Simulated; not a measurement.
Radius at which the density falls to 0.001 e/bohr^3 (bohr) across the periodic table, ions of charge +4 in their NIST ground configurations, period by period with the f blocks last; some elements are not shown. Calculated with a radial shooting solver on a logarithmic mesh with Libxc functionals: scalar-relativistic Kohn-Sham, PBE, spin-polarised, spherical densities, finite nucleus; open shells are filled with parallel spins first (spin-orbit coupling, left out, can overturn this in heavy ions); Fermi nuclear charge, rms radius of each element as measured or else 0.836 A^(1/3) + 0.57 fm.

C 1.06  N 2.14  O 2.13  F 2.07  Ne 2.00
Mg 1.89  Al 1.84  Si 1.79  P 2.75  S 2.80  Cl 2.82  Ar 2.78
K 2.71  Ca 2.65  Sc 2.59  Ti 2.52  V 2.54  Cr 2.53  Mn 2.52  Fe 2.49  Co 2.47  Ni 2.45  Cu 2.43  Zn 2.41  Ga 2.38  Ge 2.36  As 2.83  Se 2.93  Br 3.04  Kr 3.05
Rb 3.02  Sr 2.99  Zr 2.89  Nb 3.00  Mo 3.03  Tc 3.02  Ru 2.99  Rh 2.96  Pd 2.93  Ag 2.89  Cd 2.85  In 2.81  Sn 2.77  Sb 3.13  Te 3.24  I 3.39  Xe 3.42
Cs 3.41  Ba 3.39  Lu 2.90  Hf 2.88  Ta 3.06  W 3.14  Re 3.17  Os 3.16  Ir 3.14  Pt 3.13  Au 3.11  Hg 3.07  Tl 3.04  Pb 3.00  Bi 3.20  Po 3.28  At 3.48  Rn 3.54
Fr 3.56  Ra 3.55  Lr 3.07  Rf 3.05  Db 3.26  Sg 3.36  Bh 3.40  Hs 3.40
La 3.35  Ce 3.30  Pr 3.27  Nd 3.23  Pm 3.19  Sm 3.16  Eu 3.13  Gd 3.09  Tb 3.06  Dy 3.04  Ho 3.01  Er 2.98  Tm 2.95  Yb 2.93
Ac 3.53  Th 3.50  Pa 3.46  U 3.43  Np 3.39  Pu 3.35  Am 3.32  Cm 3.28  Bk 3.25  Cf 3.22  Es 3.19  Fm 3.16  Md 3.13  No 3.10

Timing: 101 timed runs behind this took 0.05 to 2.8 s of wall time each (median 0.21 s), on one thread (processor not recorded).
